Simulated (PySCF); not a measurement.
PySCF input:

```python
from pyscf import gto, scf, dft

mol = gto.M(
    atom='''
    C     2.32392547   -0.13072028    0.28627980
    C     0.98496526   -0.32276563    0.21932476
    C     0.06429421    0.65095086   -0.23198067
    C    -1.33674077    0.49584399   -0.31884094
    C    -2.06812010   -0.60432030    0.00935337
    H     2.99016038   -0.90565843    0.63863426
    H     2.77196921    0.80948181   -0.01235026
    H     0.59193334   -1.28493173    0.53164738
    H     0.47594588    1.60623471   -0.53987106
    H    -1.88135917    1.35824258   -0.69077543
    H    -3.14333062   -0.60644307   -0.10015546
    H    -1.61526338   -1.51085775    0.38805268
    ''',
    basis='def2-tzvpd',
    charge=0,
    spin=1,
    verbose=4,
)

mf = dft.UKS(mol, xc='tpssh').density_fit(auxbasis='def2-universal-jkfit')
mf.grids.level = 3
mf.conv_tol = 1e-9
mf.max_cycle = 100
mf.max_memory = 1500
mf.kernel()
if not mf.converged:
    mf = mf.newton()
    mf.kernel(mf.make_rdm1())
for _ in range(2):
    mo, _, stable, _ = mf.stability(return_status=True)
    if stable:
        break
    mf.kernel(mf.make_rdm1(mo, mf.mo_occ))
mf.analyze()
```

Q: What final total energy does it print?

A: -194.75917 Eh (TPSSh/def2-TZVPD).
